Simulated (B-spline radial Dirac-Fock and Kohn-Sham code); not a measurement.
## Auger decay of the 1s hole in Hs⁷⁺

System: Hs⁷⁺, 1s2 2s2 2p6 3s2 3p6 3d10 4s2 4p6 4d10 4f14 5s2 5p6 5d10 5f14 6s2 6p6 6d1 (predicted ground configuration).

The run's input, task.json:

```json
{"items": [{
  "Z": 108,
  "q": 7,
  "cfg": [[1, 0, 2], [2, 0, 2], [2, 1, 6], [3, 0, 2], [3, 1, 6], [3, 2, 10], [4, 0, 2], [4, 1, 6], [4, 2, 10], [4, 3, 14], [5, 0, 2], [5, 1, 6], [5, 2, 10], [5, 3, 14], [6, 0, 2], [6, 1, 6], [6, 2, 1]],
  "A": 269,
  "rrms": 5.9666,
  "do": ["binding", "quiet", "decay"],
  "holes": ["K", "L1", "L2", "L3", "M1", "M2", "M3", "M4", "M5", "N1", "N2", "N3", "N4", "N5", "N6", "N7"]
}]}
```

Command: `python xray_run.py task.json out`

Level of theory: one-electron (LDA, Dirac) transition rates at Dirac-Fock energies; an atomic code on a B-spline grid. Kinetic energies are configuration averages from the vacuum level; the two-hole energies are estimated from single-hole states. The rates lack the Breit term, which in heavy atoms raises K-L1L1 and K-L1L2.

| transition | kinetic energy (eV) | width (meV) | share (%) |
| --- | --- | --- | --- |
| K-L1L1 | 102966.3 | 370 | 12.4 |
| K-L1L2 | 104018.2 | 685 | 22.9 |
| K-L1L3 | 112819.9 | 200 | 6.7 |
| K-L2L3 | 113794.0 | 399 | 13.4 |
| K-L3L3 | 122572.7 | 94.5 | 3.2 |
| K-L1M1 | 128702.6 | 155 | 5.2 |
| K-L1M2 | 129165.2 | 164 | 5.5 |
| K-L2M1 | 129740.5 | 115 | 3.9 |
| K-L2M3 | 132354.9 | 91.3 | 3.1 |
| K-L3M2 | 138944.5 | 71.1 | 2.4 |

The listed channels hold 79 % of the non-radiative rate. Summed by principal shells, of 2.99 eV in all: KLL 59.4 %, KLM 25.9 %, KLN 7.2 %, KMM 2.7 %, KLO 2.0 %, KMN 1.5 %.

Values without a named source are computed, but for edge energies of neutral atoms, which are taken from tables.
